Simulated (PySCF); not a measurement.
H3Ga, triplet, at the geometry of the source list (a higher spin typed on purpose: for a closed-shell molecule this is an excited state); CAMB3LYP/6-31G*, TDA (PySCF).

A correct input:

The PySCF input:
```python
from pyscf import gto, scf, dft, tdscf

mol = gto.M(
    atom='''
Ga   -0.000600   -0.000800   -0.001100
H     0.653900   -0.425700    1.355800
H    -0.348500    1.505600   -0.259400
H    -0.304800   -1.079200   -1.095300
''',
    basis='6-31g*',
    charge=0,
    spin=2,
    verbose=3,
)

mf = dft.UKS(mol)
mf.xc = 'camb3lyp'
mf.kernel()
td = mf.TDA()
td.nstates = 5
td.kernel()
td.analyze()
```

It converges to -1926.26677 Eh.

Edit:
```diff
 td.nstates = 5
+td.analyze()
 td.kernel()
-td.analyze()
```

Task: Predict the outcome of the edited job.

Result: td.analyze() was called ahead of td.kernel(). The run stops with an error: `TypeError: unsupported operand type(s) for *: 'NoneType' and 'float'`.

Edit:
```diff
 mf.kernel()
-td = mf.TDA()
+td = mf.TDDFT_TDA()
 td.nstates = 5
```

Task: Predict the outcome of the edited job.

Result: The class name is misspelt. The run stops with an error: `AttributeError: 'UKS' object has no attribute 'TDDFT_TDA'`.

Edit:
```diff
 td = mf.TDA()
-td.nstates = 5
+td.nstate = 5
 td.kernel()
```

Task: What happens when this is run?

Result: td.nstate is no attribute, so the default of three states ran. The run ends without an error and gives excitation energies of 0.17, 2.97, 4.19 eV, where the correct input gives 0.17, 2.97, 4.19, 4.22, 4.39 eV.
